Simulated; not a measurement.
The numbers below are computed, except where a source is named.
Species: Bi3+. Configuration: [Hg] (the NIST ground configuration).

Code: a radial shooting solver on a logarithmic mesh with Libxc functionals. Model: scalar-relativistic Kohn-Sham, SCAN, spin-polarised, spherical densities, finite nucleus; meta-GGA in the generalised Kohn-Sham scheme; Fermi nuclear charge, rms radius 5.5211 fm.

Energy parts (hartree):
part                       energy
total                 -21525.8478
kinetic                24399.3208
electron-nucleus      -53709.3835
Hartree                 8179.4964
exchange-correlation    -395.2816

Orbitals (lengths in bohr, moments of r in powers of bohr; r(max) is where P^2 peaks):
orbital	occ.	eigenvalue (hartree)	<r^2>	r(max)
1s	2	-3335.088	0.0003464	0.009660
2s	2	-601.2246	0.005241	0.05615
2p	6	-514.4522	0.004485	0.04691
3s	2	-146.4218	0.03364	0.1583
3p	6	-121.4983	0.03499	0.1587
3d	10	-96.37214	0.02905	0.1296
4s	2	-34.66196	0.1602	0.3559
4p	6	-26.45941	0.1837	0.3757
4d	10	-17.03609	0.2057	0.3814
4f	14	-6.70177	0.2322	0.3425
5s	2	-6.93476	0.7767	0.7707
5p	6	-4.63673	1.011	0.8615
5d	10	-2.03850	1.705	1.027
6s	2	-1.48442	4.517	1.818

The highest occupied level is 6s at -40.393 eV. Summed over all electrons, <r^2> = 41.04 bohr^2, which gives a Langevin (diamagnetic) susceptibility term of -32.5 x 10^-6 cm^3/mol. The electron density at the nucleus is 3.212e+06 e/bohr^3 (large components only). For comparison, the ionisation energy in NIST's Atomic Spectra Database is 45.4 eV (measured). In exact Kohn-Sham theory the highest level is minus the ionisation energy, but local and semilocal functionals leave it too shallow, through self-interaction and a potential that decays too fast; potentials with the right tail come closer. The density falls to 0.001 e/bohr^3 at r = 3.45 bohr.

Beside tabulated values, note that scalar-relativistic runs lack spin-orbit coupling.

Empty levels of this run are not shown, since the potential may be unsettled where no density lies.

Timing: the calculation behind this took 0.29 s (wall time) on one thread (processor not recorded).
